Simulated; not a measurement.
Species: Mt. Configuration: [Hg] 5f14 6p5.5 6d7 7s2 6f0.5 (fractional occupations, a model configuration). All-electron calculation, Dirac Kohn-Sham, PBE, spin-unpolarised, spherical densities, point nucleus; open shells fill j = l - 1/2 first. Program: a radial shooting solver on a logarithmic mesh with Libxc functionals.

Normalised radial functions P(r) = r R(r) (large component), r in bohr:

```
   r/bohr * 6f5/2 (the largest magnitude, 0.243, reaches the edge; | marks zero)
 0.003787 *
 0.004588 *
  0.00556 *
 0.006736 *
 0.008162 *
 0.009811 *
  0.01189 *
   0.0144 *
  0.01745 *
  0.02115 *
  0.02562 *
  0.03105 *
  0.03762 *
  0.04558 *
  0.05523 *
  0.06692 *
  0.08044 *
  0.09747 *
   0.1181 *
   0.1431 *
   0.1734 *
   0.2101 *
   0.2546 *
   0.3084 *
   0.3737 *
   0.4528 *
   0.5443 *
   0.6595 *
   0.7991 *
   0.9683 *
    1.173 *
    1.422 *
    1.723 *
    2.087 *
    2.529 *
    3.064 *
    3.713 |*
    4.463 |*
    5.407 | *
    6.552 | *
    7.939 |   *
    9.619 |      *
    11.66 |           *
    14.12 |                    *
    17.11 |                                 *
    20.73 |                                             *
    25.12 |                                                      *
     30.2 |                                                   *
    36.59 |                              *
    44.34 |            *
    53.72 |   *
    65.09 |*
    78.87 *
```

6f5/2: eigenvalue -0.283 eV, 2 radial nodes at r = 0.308, 1.05 bohr, <r> = 27.0 bohr, 90 % of the charge inside 35.6 bohr.

The run behind this needed 0.7 s on one thread of Intel Xeon Platinum 8375C. The host was shared with other jobs, which can slow a run.
